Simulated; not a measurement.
System: AlH (charge 0, triplet). 
Structure (B3LYP-D3(BJ)/def2-TZVP minimum search):
SMILES: [AlH]
```xyz
2

Al     0.0000     0.0000    -0.1147
H      0.0000     0.0000     1.4914
```
Charge 0, spin multiplicity 3.

Basis-set convergence of Hartree-Fock and CCSD correlation energies (hartree) with the program. Cores are frozen in MP2, double hybrids, RPA and coupled cluster. Open shells: UHF or UKS. Spin-orbit coupling is left out. No relativistic terms.

| basis | functions | E(HF) | E(corr, CCSD) |
|---|---|---|---|
| def2-SVP | 23 | -242.32948 | -0.04649 |
| def2-TZVPP | 56 | -242.41492 | -0.05605 |
| def2-QZVPP | 100 | -242.42202 | -0.05827 |

**Question.** Extrapolate the correlation energy of the two largest sets (X = 3 and 4) as X^-3.

**Answer.** E(corr) = (64·(-0.05827) - 27·(-0.05605))/37 = -0.0599 Eh, an estimate of the basis-set limit. The largest set recovers 97.3 % of it.
